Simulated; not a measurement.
Reactions of `[SeH][SnH2][SeH]`.

Computed with an electronic-structure code on PBE0-D4/def2-TZVP structures; ΔE is electronic, products minus reactants. CCSD(T)/CBS is the MP2 limit (def2-TZVPP, def2-QZVPP) plus CCSD(T) − MP2 in def2-TZVPP, frozen cores. This one scheme is used for every species. Functionals use def2-TZVPP. def2 core potentials past Kr. For Ga, In, Se, Sn outer-core shells are correlated without core-valence functions, which leaves a few kJ/mol of doubt a bond. Scalar relativity is left out up to krypton. One conformer a species, not always the lowest.

```json
{"reaction": "`[SeH][SnH2][SeH]` + `FC1C[SiH2]1` → `FC1([SeH])C[SiH2]1` + `[SeH][SnH3]`", "CCSD(T)/CBS(def2) (eV)": "1.20"}
{"reaction": "`[SeH][SnH2][SeH]` + `OPO` → `OP(O)[SeH]` + `[SeH][SnH3]`", "CCSD(T)/CBS(def2) (eV)": "0.61"}
{"reaction": "`[SeH][SnH2][SeH]` + `C[SiH2]N` → `C[SiH](N)[SeH]` + `[SeH][SnH3]`", "CCSD(T)/CBS(def2) (eV)": "0.12"}
{"reaction": "`[SeH][SnH2][SeH]` + `[OH][GaH][OH]` → `[OH][Ga]([OH])[SeH]` + `[SeH][SnH3]`", "CCSD(T)/CBS(def2) (eV)": "?"}
{"reaction": "`[SeH][SnH2][SeH]` + `CBCl` → `CB(Cl)[SeH]` + `[SeH][SnH3]`", "CCSD(T)/CBS(def2) (eV)": "0.13"}
{"reaction": "`[SeH][SnH2][SeH]` + `[Cl][InH][Cl]` → `[Cl][In]([Cl])[SeH]` + `[SeH][SnH3]`", "CCSD(T)/CBS(def2) (eV)": "?"}
{"reaction": "`[SeH][SnH2][SeH]` + `C=CCO` → `C=C([SeH])CO` + `[SeH][SnH3]`", "CCSD(T)/CBS(def2) (eV)": "1.29"}
{"reaction": "`[SeH][SnH2][SeH]` + `CO[SiH](C)F` → `CO[Si](C)(F)[SeH]` + `[SeH][SnH3]`", "CCSD(T)/CBS(def2) (eV)": "0.23"}
{"reaction": "`[SeH][SnH2][SeH]` + `C[SiH](F)Cl` → `C[Si](F)(Cl)[SeH]` + `[SeH][SnH3]`", "CCSD(T)/CBS(def2) (eV)": "0.22"}
{"reaction": "`[SeH][SnH2][SeH]` + `FBF` → `FB(F)[SeH]` + `[SeH][SnH3]`", "CCSD(T)/CBS(def2) (eV)": "?"}
```

Task: Fill in the missing values. (Estimate.)

Result: Computed: `[SeH][SnH2][SeH]` + `[OH][GaH][OH]` → `[OH][Ga]([OH])[SeH]` + `[SeH][SnH3]`: -0.11 eV; `[SeH][SnH2][SeH]` + `[Cl][InH][Cl]` → `[Cl][In]([Cl])[SeH]` + `[SeH][SnH3]`: -0.23 eV; `[SeH][SnH2][SeH]` + `FBF` → `FB(F)[SeH]` + `[SeH][SnH3]`: +0.39 eV.

Largest T1 diagnostic: 0.015, for `[OH][GaH][OH]`.

Wall-clock times of runs on species here (4 to 13 atoms): PBE0-D4/def2-TZVPP single point (22 runs), 0.6 to 8 s each on 2 to 4 threads, plus one NVIDIA H100 GPU for one of the runs; PBE0-D4/def2-TZVP relaxation (22 runs), 5.5 to 93 s each on 2 to 4 threads, plus one NVIDIA H100 GPU for 2 of the runs; CCSD(T)/def2-QZVPP single point, 46 s on 2 threads; PBE0-D4/def2-TZVP vibrational analysis (20 runs), 14 s to 5.4 min each on 2 to 4 threads, plus one NVIDIA H100 GPU for one of the runs. They ran on various AMD EPYC, Arm Neoverse and Intel Xeon processors (where recorded). Some hosts and some GPUs were shared, so the times are rough. The program was a development build.
